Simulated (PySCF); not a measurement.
C4H8Si2, SMILES C1([SiH3])=CC=C[SiH2]1. Heavy atoms are numbered as in [SiH3:1][C:2]1=[CH:3][CH:4]=[CH:5][SiH2:6]1. Hydrogens are named by the atom that carries them.

Coordinates come from a r2SCAN-D4/def2-SVP optimisation. The structure was generated by enumeration, and PubChem lists no compound with its InChIKey, so it may never have been made.

Computed with PBE/def2-TZVP in PySCF.

ESP charges are fitted to the potential on shells at 1.4 to 2.0 van der Waals radii. Atomic charges (e), one atom of each kind:

```csv
atom,ESP fit,meta-Löwdin
Si1 (SiH3),0.08,0.42
C2,-0.11,-0.44
C3 (CH),-0.04,-0.08
C4 (CH),-0.14,-0.10
C5 (CH),-0.30,-0.35
Si6 (SiH2),0.28,0.57
H on Si1,-0.03,-0.08
H on C3,0.11,0.12
H on C4,0.14,0.12
H on C5,0.17,0.13
H on Si6,-0.05,-0.07
```

**Question.** Give the Mayer and Wiberg (Löwdin basis) orders of the bonds. (An estimate is asked for; the answer gives what the named calculation found.)

**Answer.** 
```
bond    Mayer  Wiberg
------  -----  ------
Si1–C2   1.02    1.18
C2–C3    1.69    1.85
C3–C4    1.04    1.26
C4–C5    1.85    1.96
C2–Si6   1.01    1.04
C5–Si6   0.99    1.09
```
